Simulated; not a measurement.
Results of a calculation; reference values are marked as such.
Correlation energies from several functionals, in hartree. Species: Sc3+ [Ar]; Cr [Ar] 3d5 4s1; Kr3+ [Ar] 3d10 4s2 4p3. Code: a radial shooting solver on a logarithmic mesh with Libxc functionals. Model: non-relativistic Kohn-Sham, LDA (Slater exchange, Perdew-Wang correlation), spin-polarised, spherical densities, point nucleus. Every spin shell is full or empty, so the densities are truly spherical. Functionals are evaluated on that one density, not self-consistently.

| functional | Sc3+ | Cr | Kr3+ |
|---|---|---|---|
| PW92 | -1.5503 | -1.9370 | -3.0854 |
| VWN5 | -1.5576 | -1.9468 | -3.1002 |
| PZ | -1.5473 | -1.9269 | -3.0794 |
| Wigner | -0.95259 | -1.1090 | -1.6975 |
| Chachiyo | -1.5245 | -1.9002 | -3.0399 |
| P86 | -0.85975 | -1.1160 | -1.8541 |
| PW91 | -0.82780 | -1.0730 | -1.7738 |
| OP (B88) | -0.78416 | -0.96771 | -1.5620 |
| TPSS | -0.75735 | -0.98279 | -1.6312 |
| revTPSS | -0.77262 | -1.0016 | -1.6541 |
| SCAN | -0.73772 | -0.99240 | -1.6340 |
| r2SCAN | -0.74524 | -1.0012 | -1.6476 |
| B95 | -0.90520 | -1.1535 | -1.9794 |

Timing: 3 timed runs behind this needed 0.28 to 0.39 s of wall time each, on one thread (processor not recorded).
